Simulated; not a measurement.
Match the barriers

Saddle point of CH6GaNO, singlet (CH₆GaNO ([CH3][O][GaH][NH2]) → CH₃GaO ([CH2]1[O][GaH]1) + NH₃ (still joined by a long Ga–N bond); bonds formed: Ga1–C4, N2–H5; bonds broken: C4–H5; bonds weakened to dative contacts: Ga1–N2), PBE0-D4/def2-TZVP structure:

```
atom    x (Å)    y (Å)    z (Å)
 Ga1  -0.0865   0.3150   1.1262
  N2   1.3445  -0.5114   0.0272
  O3  -1.5486  -0.5112   0.4676
  C4  -1.1213   0.2365  -0.7070
  H5   0.3971  -0.0420  -0.6895
  H6   0.1843   1.2980   2.2802
  H7   1.5191  -1.5069   0.0841
  H8   2.2143  -0.0134  -0.1046
  H9  -1.7320   1.1284  -0.8788
 H10  -1.1708  -0.3929  -1.6053
```

Basis: def2-TZVPP, with def2-QZVPP for the basis limit; cores frozen in the correlated methods. Filled d shells of the heavier atoms are correlated. The def2 sets are not built for correlating such inner shells, so the correlated values are less sure here. Extrapolation: Hartree–Fock as exp(−7.88 √X), correlation as X^−2.97. Four methods, as single points on the PBE0-D4 structures, gave these electronic barriers from the start structure: 2.467, 2.644, 3.161, 3.692 eV.

Q: The methods were, in alphabetical order, BHLYP-D4, HF, PBE-D4, r2SCAN-D4. Which gave which? (Judge from chemistry; the calculation decides.)

A: Computed: PBE-D4 2.467; r2SCAN-D4 2.644; BHLYP-D4 3.161; HF 3.692 eV. For comparison, CCSD(T) at an estimated basis limit (MP2 extrapolated from triple and quadruple zeta, plus CCSD(T) − MP2 in triple zeta) gives 2.862 eV.

No T1 diagnostic of these runs exceeds 0.017.

Labels in which every atom is bracketed show which atoms are joined, not bond orders.

For scale, one of the runs: CCSD(T)/def2-TZVPP, 225 basis functions, launched by `dft run in.yaml --threads 4 --pin off --events-out ev --progress --plain --max-ram 9574MiB`. Hardware: 4 CPU threads of an Arm Neoverse V1, shared host. Wall time 2.4 min; peak host memory 3.8 GiB.
